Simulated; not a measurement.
Task: Spin polarisation of the 3p5 shell in neutral chlorine. Start: [Ne] 3s2 3p(up 2.5, down 2.5); electrons of 3p are moved from spin down to spin up, other shells keep equal spins. All-electron calculation, scalar-relativistic Kohn-Sham, BLYP, spin-polarised, spherical densities, finite nucleus; Fermi nuclear charge, rms radius of each element as measured or else 0.836 A^(1/3) + 0.57 fm. Program: a radial shooting solver on a logarithmic mesh with Libxc functionals. Estimate the energy gained and the exchange splitting at a moment of 1 Bohr magnetons.

Result: At moment 1 the spin-polarisation energy is -0.210 eV and the 3p exchange splitting 0.839 eV, that is 0.839 eV per Bohr magneton; E = -I m^2/4 would give I = 0.841 eV.

Cost: of two timed runs behind this, the shorter took 0.14 s of wall time and the longer 0.25 s, on one thread (processor not recorded).
